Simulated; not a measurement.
Q: Successive ionisation energies (eV) of one element, from differences of total energies of ions in their ground configurations, starting at charge 9: 179.80, 201.56, 223.87, 246.68, 269.99, 293.76, 324.90, 350.04, 375.59, 401.55. Calculated with a radial shooting solver on a logarithmic mesh with Libxc functionals: Dirac Kohn-Sham, PBE, spin-unpolarised, spherical densities, finite nucleus; open shells fill j = l - 1/2 first; Fermi nuclear charge, rms radius 5.6951 fm. Which element is it?

A: Francium (Z = 87). The first species listed is Fr9+ in [Xe] 4f14 5d10, the last Fr18+ in [Xe] 4f14 5d1.

Timing: 11 timed runs behind this needed 0.12 to 2.8 s of wall time each (median 0.13 s), on one thread (processor not recorded).
